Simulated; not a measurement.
# Nudged elastic band run: C$_{2}$H$_{8}$BNOSi

Input file:

```yaml
crystal:
  periodic: [false, false, false]
  atoms:
    - { symbol: "N", position_ang: [0.715863, -2.355303, 1.275222] }
    - { symbol: Si, position_ang: [1.57657, -0.833395, 1.106138] }
    - { symbol: B, position_ang: [0.662223, 0.635738, 0.067861] }
    - { symbol: C, position_ang: [-0.722516, 0.460444, -0.533654] }
    - { symbol: C, position_ang: [-1.300424, 1.484104, -1.218849] }
    - { symbol: O, position_ang: [-2.515924, 1.401327, -1.770491] }
    - { symbol: H, position_ang: [0.560588, -2.89083, 0.424363] }
    - { symbol: H, position_ang: [-0.150703, -2.336099, 1.807751] }
    - { symbol: H, position_ang: [1.870972, -0.353463, 2.499993] }
    - { symbol: H, position_ang: [2.896441, -1.161955, 0.46678] }
    - { symbol: H, position_ang: [1.215597, 1.70897, -0.093506] }
    - { symbol: H, position_ang: [-1.310355, -0.464614, -0.449285] }
    - { symbol: H, position_ang: [-0.772652, 2.441491, -1.345363] }
    - { symbol: H, position_ang: [-2.73858, 2.234285, -2.207962] }
basis:
  gaussian: { orbitals: def2-SVP }
hamiltonian:
  xc: r2scan
  dispersion: d4
neb:
  order_check: false
  images: 9
  f_tol: 0.05
  max_iterations: 28
  initial_path: idpp
  final_atoms:
    - { symbol: "N", position_ang: [0.45390091, -2.20058043, 1.23091837] }
    - { symbol: Si, position_ang: [1.51439337, -0.80867987, 1.15088433] }
    - { symbol: B, position_ang: [0.65943498, 0.62992466, 0.03563693] }
    - { symbol: C, position_ang: [-0.75722349, 0.49499027, -0.49511342] }
    - { symbol: C, position_ang: [-1.2887361, 1.49010043, -1.2561353] }
    - { symbol: O, position_ang: [-2.5265487, 1.44265945, -1.76026818] }
    - { symbol: H, position_ang: [0.13545341, -2.58086244, 0.34267416] }
    - { symbol: H, position_ang: [0.71181948, -2.97076428, 1.84295963] }
    - { symbol: H, position_ang: [1.71914085, -0.34251932, 2.56473542] }
    - { symbol: H, position_ang: [2.91161039, -1.10151988, 0.64851161] }
    - { symbol: H, position_ang: [1.27181066, 1.6478004, -0.22788722] }
    - { symbol: H, position_ang: [-1.40484304, -0.36948049, -0.29478199] }
    - { symbol: H, position_ang: [-0.70300562, 2.39225891, -1.48941806] }
    - { symbol: H, position_ang: [-2.7101071, 2.24737259, -2.26371827] }
```

Launched with:

```bash
$ dft run input.yaml --threads 2 --pin off --max-ram 3072MiB --backend cpu --events-out ev --progress --plain --runs-dir out
```

Output, in part (warnings, iteration lines, the closing report on the highest movable image, with atoms numbered from 0):

```
NEB end point (image 0): max|allowed force component| = 2.577e-3 eV/Å (the criterion of neb.relax_end_points is 1.000e-2)
NEB end point (image 10): max|allowed force component| = 8.397e-3 eV/Å (the criterion of neb.relax_end_points is 1.000e-2)
NEB iter   1: max|band force component| = 8.267e-1 eV/Å  barrier→ = 0.0531 eV  barrier← = 0.1014 eV  Δτ_max = 0.0817 Å  (336 SCF iters)
NEB iter   2: max|band force component| = 3.705e-1 eV/Å  barrier→ = 0.0262 eV  barrier← = 0.0746 eV  CI = image 4  Δτ_max = 0.0382 Å  (277 SCF iters)
NEB iter   3: max|band force component| = 2.177e-1 eV/Å  barrier→ = 0.0194 eV  barrier← = 0.0678 eV  CI = image 4  Δτ_max = 0.0898 Å  (285 SCF iters)
NEB iter   4: max|band force component| = 1.678e-1 eV/Å  barrier→ = 0.0146 eV  barrier← = 0.0629 eV  CI = image 4  Δτ_max = 0.0561 Å  (279 SCF iters)
NEB iter   5: max|band force component| = 1.447e-1 eV/Å  barrier→ = 0.0131 eV  barrier← = 0.0615 eV  CI = image 4  Δτ_max = 0.0172 Å  (281 SCF iters)
NEB iter   6: max|band force component| = 8.776e-2 eV/Å  barrier→ = 0.0125 eV  barrier← = 0.0608 eV  CI = image 4  Δτ_max = 0.0310 Å  (282 SCF iters)
NEB iter   7: max|band force component| = 2.975e-2 eV/Å  barrier→ = 0.0119 eV  barrier← = 0.0603 eV  CI = image 4  Δτ_max = 0.0000 Å  (560 SCF iters)
Total energy: -14283.17717261 eV, -524.8970796080 hartree
Atom 0 at     0.609757    -2.311889     1.231381 Å, force     0.019671     0.012206     0.009368 eV/Å
Atom 1 at     1.520888    -0.829050     1.152884 Å, force     0.007856     0.001246    -0.006094 eV/Å
Atom 2 at     0.660062     0.636988     0.071127 Å, force    -0.001506    -0.000806    -0.006123 eV/Å
Atom 3 at    -0.703586     0.469026    -0.578344 Å, force     0.002363    -0.003907     0.009985 eV/Å
Atom 4 at    -1.238798     1.485880    -1.306404 Å, force    -0.006183     0.001995    -0.008213 eV/Å
Atom 5 at    -2.433479     1.408274    -1.903305 Å, force     0.004495     0.002536     0.002649 eV/Å
Atom 6 at     0.146566    -2.709383     0.422916 Å, force    -0.016383    -0.006316     0.001905 eV/Å
Atom 7 at     0.207352    -2.642005     2.099498 Å, force    -0.008155    -0.014593    -0.007115 eV/Å
Atom 8 at     1.700076    -0.395890     2.580159 Å, force     0.000055     0.002931     0.007010 eV/Å
Atom 9 at     2.915700    -1.067512     0.628634 Å, force    -0.000502     0.002886    -0.000065 eV/Å
Atom 10 at     1.233239     1.700514    -0.081694 Å, force    -0.000371     0.001292     0.001080 eV/Å
Atom 11 at    -1.311018    -0.442593    -0.490318 Å, force    -0.001676     0.000528    -0.003024 eV/Å
Atom 12 at    -0.692400     2.432731    -1.433116 Å, force     0.000443    -0.000289    -0.000484 eV/Å
Atom 13 at    -2.627257     2.235608    -2.364420 Å, force    -0.000109     0.000292    -0.000879 eV/Å
Dipole moment:    -0.694608     0.434124    -0.479665 e Å
```

It converged. A vibrational analysis at the climbing image gives one clearly imaginary mode, 238i cm⁻¹: a first-order saddle point.

Final band (atoms are numbered from 1 in the order of the input):

```
image  path coordinate (Å)  energy (eV)  height of N1 over the plane of its neighbours (Å)
    0                 0.00        0.000                                              -0.30
    1                 0.20        0.001                                              -0.29
    2                 0.41        0.004                                              -0.28
    3                 0.61        0.009                                              -0.24
    4                 0.81        0.012                                              -0.14
    5                 0.96        0.005                                               0.01
    6                 1.11       -0.018                                               0.16
    7                 1.26       -0.036                                               0.25
    8                 1.41       -0.044                                               0.28
    9                 1.56       -0.048                                               0.28
   10                 1.71       -0.048                                               0.28
```

Time of the run: 5.8 min on 2 threads of Arm Neoverse V1, with other jobs on the host, peak memory 0.19 GiB.
